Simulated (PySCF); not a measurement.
AlClF2H2S, neutral, multiplicity 1.

```xyz
7

Al     0.5902     0.0813     0.1375
F      1.7601    -0.6747    -0.7654
F      0.6810    -0.0747     1.7946
Cl    -0.2664     1.8477    -0.6157
S     -1.3422    -1.4736    -0.1088
H     -1.3861    -1.6739     1.2293
H     -2.2511    -0.4720    -0.0721
```

The structure is a stationary point at PBE0-D3(BJ)/def2-SVP. The structure was generated by enumeration; whether it is a known compound was not checked.

All values below come from KT2/pcSseg-1 in PySCF. Non-relativistic, no solvent.

Computed absolute GIAO shielding of each atom: isotropic value and principal components (ppm):
```csv
atom,σ(iso),σ11,σ22,σ33,span
Al1,491.6,421.5,520.8,532.6,111.1
F2,320.5,275.4,287.6,398.5,123.2
F3,310.5,251.3,276.9,403.5,152.2
Cl4,948.8,860.4,911.8,1074.1,213.8
S5,656.6,547.6,660.4,761.8,214.2
H6,28.2,22.1,24.7,37.6,15.5
H7,28.4,22.1,25.9,37.4,15.3
```
